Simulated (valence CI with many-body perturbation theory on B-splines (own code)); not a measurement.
## E1 line list for Mt¹⁰¹⁺

Computed by valence CI with perturbative core correlation (CI+MBPT): six valence electrons over a frozen Dirac-Fock core [He], a basis of 9 s, 9 p, 8 d, 6 f, 3 g, 1 h functions for each j, with the one-electron correlation potential Σ1, the two-electron term Σ2, the three-electron term Σ3, Breit, model QED; selected CI, second order for the rest, scaled by the run's own slope (own B-spline code, finite nucleus).

No measured spectrum was set against this ion. As an estimate, large intervals hold to a few tenths of a per cent, small ones and those within an open d or f shell to about a per cent. Among the levels kept, up to 4300 cm⁻¹ of a level comes from second order outside the variational space, and about a tenth of that is noise between levels of different J, which matters for small intervals.

Lines 201 to 250 of 264 in falling wavelength, among levels below 28740 eV, chosen from the strongest by gf and those to the six lowest levels. Wavelengths and rates use the calculated energies. Electric multipoles are in the length gauge with retardation, E1 and E2 with the static RPA response of the core. Weak lines are less certain than strong ones. Lines between different terms over intervals too small for the method are left out, as are lines whose strength nearly cancels. The highest levels of a list are the least certain.

Levels are named by their leading jj configuration (3d3/2^4 stands for four electrons in 3d with j = 3/2), which in mixed levels can hold well under half, so a name can repeat and another be missing. Letters in brackets count levels of one name in rising energy.

```
λ vac (nm)                               Upper                       Lower   A (s⁻¹)  log gf  Branch %
   0.06854     (2s^2 2p1/2 2p3/2^2 3s) J=1 [b]    (2s^2 2p1/2 2p3/2^3) J=2  7.78e+14   -0.78      63.3
   0.06850         (2s^2 2p1/2 2p3/2^2 3s) J=0    (2s^2 2p1/2 2p3/2^3) J=1  9.39e+14   -1.18      99.5
   0.06850     (2s^2 2p1/2 2p3/2^2 3s) J=1 [b]    (2s^2 2p1/2 2p3/2^3) J=1  1.56e+14   -1.48      12.7
   0.06848     (2s 2p1/2^2 2p3/2^2 3s) J=2 [b]    (2s 2p1/2^2 2p3/2^3) J=2  4.38e+13   -1.81       3.0
   0.06841      (2s^2 2p1/2^2 2p3/2 4p3/2) J=3    (2s 2p1/2^2 2p3/2^3) J=2  5.37e+11   -3.58       0.3
   0.06838      (2s^2 2p1/2^2 2p3/2 4p3/2) J=1    (2s 2p1/2^2 2p3/2^3) J=2  1.36e+14   -1.54      35.1
   0.06833      (2s^2 2p1/2^2 2p3/2 4p3/2) J=2    (2s 2p1/2^2 2p3/2^3) J=2  1.08e+13   -2.42       3.0
   0.06769      (2s^2 2p1/2^2 2p3/2 4f5/2) J=2    (2s 2p1/2^2 2p3/2^3) J=1  4.75e+11   -3.79       0.0
   0.06713      (2s^2 2p1/2^2 2p3/2 4f5/2) J=3    (2s 2p1/2^2 2p3/2^3) J=2  3.69e+10   -4.76       0.0
   0.06712      (2s^2 2p1/2^2 2p3/2 4f5/2) J=2    (2s 2p1/2^2 2p3/2^3) J=2  1.89e+11   -4.20       0.0
   0.06588      (2s 2p1/2^2 2p3/2^2 3p1/2) J=3    (2s^2 2p1/2 2p3/2^3) J=2  1.59e+11   -4.14       0.0
   0.06585  (2s 2p1/2^2 2p3/2^2 3p1/2) J=2 [a]    (2s^2 2p1/2 2p3/2^3) J=2  2.02e+11   -4.18       0.0
   0.06582  (2s 2p1/2^2 2p3/2^2 3p1/2) J=2 [a]    (2s^2 2p1/2 2p3/2^3) J=1  7.38e+11   -3.62       0.0
   0.06554      (2s^2 2p1/2^2 2p3/2 4d3/2) J=2    (2s^2 2p1/2 2p3/2^3) J=2  1.38e+10   -5.35       0.0
   0.06552      (2s^2 2p1/2^2 2p3/2 4d3/2) J=3    (2s^2 2p1/2 2p3/2^3) J=2  4.10e+10   -4.73       0.0
   0.06552      (2s^2 2p1/2^2 2p3/2 4d3/2) J=1    (2s^2 2p1/2 2p3/2^3) J=2  1.72e+10   -5.48       0.0
   0.06548      (2s^2 2p1/2^2 2p3/2 4d3/2) J=1    (2s^2 2p1/2 2p3/2^3) J=1  5.84e+10   -4.95       0.0
   0.06546      (2s^2 2p1/2^2 2p3/2 4d3/2) J=0    (2s^2 2p1/2 2p3/2^3) J=1  8.97e+10   -5.24       0.0
   0.06521  (2s 2p1/2^2 2p3/2^2 3p1/2) J=1 [a]    (2s^2 2p1/2 2p3/2^3) J=2  2.55e+11   -4.31       0.0
   0.06519  (2s 2p1/2^2 2p3/2^2 3p1/2) J=1 [b]    (2s^2 2p1/2 2p3/2^3) J=2  8.43e+10   -4.79       0.0
   0.06519  (2s 2p1/2^2 2p3/2^2 3p1/2) J=2 [b]    (2s^2 2p1/2 2p3/2^3) J=2  1.30e+12   -3.38       0.0
   0.06517  (2s 2p1/2^2 2p3/2^2 3p1/2) J=1 [a]    (2s^2 2p1/2 2p3/2^3) J=1  1.12e+11   -4.67       0.0
   0.06515  (2s 2p1/2^2 2p3/2^2 3p1/2) J=1 [b]    (2s^2 2p1/2 2p3/2^3) J=1  4.71e+11   -4.05       0.0
   0.06515  (2s 2p1/2^2 2p3/2^2 3p1/2) J=2 [b]    (2s^2 2p1/2 2p3/2^3) J=1  4.91e+11   -3.81       0.0
   0.06514      (2s 2p1/2^2 2p3/2^2 3p1/2) J=0    (2s^2 2p1/2 2p3/2^3) J=1  2.44e+12   -3.81       0.4
   0.06470      (2s^2 2p1/2^2 2p3/2 4d5/2) J=2    (2s^2 2p1/2 2p3/2^3) J=2  1.51e+11   -4.32       0.0
   0.06467      (2s^2 2p1/2^2 2p3/2 4d5/2) J=2    (2s^2 2p1/2 2p3/2^3) J=1  1.91e+11   -4.22       0.0
   0.06464      (2s^2 2p1/2^2 2p3/2 4d5/2) J=1    (2s^2 2p1/2 2p3/2^3) J=2  6.31e+10   -4.93       0.0
   0.06461      (2s^2 2p1/2^2 2p3/2 4d5/2) J=1    (2s^2 2p1/2 2p3/2^3) J=1  2.22e+10   -5.38       0.0
   0.06269              (2s 2p1/2 2p3/2^4) J=1  (2s^2 2p1/2^2 2p3/2^2) J=0  4.69e+09   -6.08       0.0
   0.06233              (2s 2p1/2 2p3/2^4) J=1  (2s^2 2p1/2^2 2p3/2^2) J=2  6.10e+11   -3.97       0.0
   0.05888      (2s^2 2p1/2^2 2p3/2 3d3/2) J=1  (2s^2 2p1/2^2 2p3/2^2) J=0  7.68e+14   -0.92      35.5
   0.05862      (2s^2 2p1/2^2 2p3/2 3d3/2) J=2  (2s^2 2p1/2^2 2p3/2^2) J=2  8.82e+14   -0.64      92.2
   0.05859      (2s^2 2p1/2^2 2p3/2 3d3/2) J=3  (2s^2 2p1/2^2 2p3/2^2) J=2  3.60e+14   -0.89      82.7
   0.05857      (2s^2 2p1/2^2 2p3/2 3d3/2) J=1  (2s^2 2p1/2^2 2p3/2^2) J=2  1.32e+15   -0.69      61.0
   0.05726      (2s^2 2p1/2^2 2p3/2 3d5/2) J=1  (2s^2 2p1/2^2 2p3/2^2) J=0  7.16e+15    0.02      91.2
   0.05708      (2s^2 2p1/2^2 2p3/2 3d5/2) J=2  (2s^2 2p1/2^2 2p3/2^2) J=2  5.12e+15    0.10      99.9
   0.05703      (2s^2 2p1/2^2 2p3/2 3d5/2) J=3  (2s^2 2p1/2^2 2p3/2^2) J=2  1.16e+16    0.60     100.0
   0.05696      (2s^2 2p1/2^2 2p3/2 3d5/2) J=1  (2s^2 2p1/2^2 2p3/2^2) J=2  6.89e+14   -1.00       8.8
   0.04582         (2s^2 2p1/2^2 2p3/2 4s) J=1  (2s^2 2p1/2^2 2p3/2^2) J=0  2.11e+14   -1.70      15.8
   0.04564         (2s^2 2p1/2^2 2p3/2 4s) J=2  (2s^2 2p1/2^2 2p3/2^2) J=2  3.18e+14   -1.30      34.9
   0.04563         (2s^2 2p1/2^2 2p3/2 4s) J=1  (2s^2 2p1/2^2 2p3/2^2) J=2  5.29e+14   -1.31      39.7
   0.04523     (2s^2 2p1/2 2p3/2^2 3s) J=1 [a]  (2s^2 2p1/2^2 2p3/2^2) J=0  2.69e+10   -5.61       0.0
   0.04508     (2s^2 2p1/2 2p3/2^2 3s) J=2 [a]  (2s^2 2p1/2^2 2p3/2^2) J=2  1.33e+14   -1.69      29.1
   0.04506         (2s^2 2p1/2 2p3/2^2 3s) J=3  (2s^2 2p1/2^2 2p3/2^2) J=2  2.84e+14   -1.22      47.6
   0.04505     (2s^2 2p1/2 2p3/2^2 3s) J=1 [b]  (2s^2 2p1/2^2 2p3/2^2) J=0  2.90e+14   -1.58      23.6
   0.04504     (2s^2 2p1/2 2p3/2^2 3s) J=1 [a]  (2s^2 2p1/2^2 2p3/2^2) J=2  3.00e+14   -1.56      13.8
   0.04502     (2s^2 2p1/2 2p3/2^2 3s) J=2 [b]  (2s^2 2p1/2^2 2p3/2^2) J=2  1.60e+14   -1.61       7.9
   0.04487     (2s^2 2p1/2 2p3/2^2 3s) J=1 [b]  (2s^2 2p1/2^2 2p3/2^2) J=2  5.07e+10   -5.34       0.0
   0.04373      (2s^2 2p1/2^2 2p3/2 4d3/2) J=1  (2s^2 2p1/2^2 2p3/2^2) J=0  3.51e+14   -1.52      21.2
```

The calculation behind this took 5 min of wall time on one thread of Intel Xeon at 2.3 GHz. The host was shared, so the time is rough.
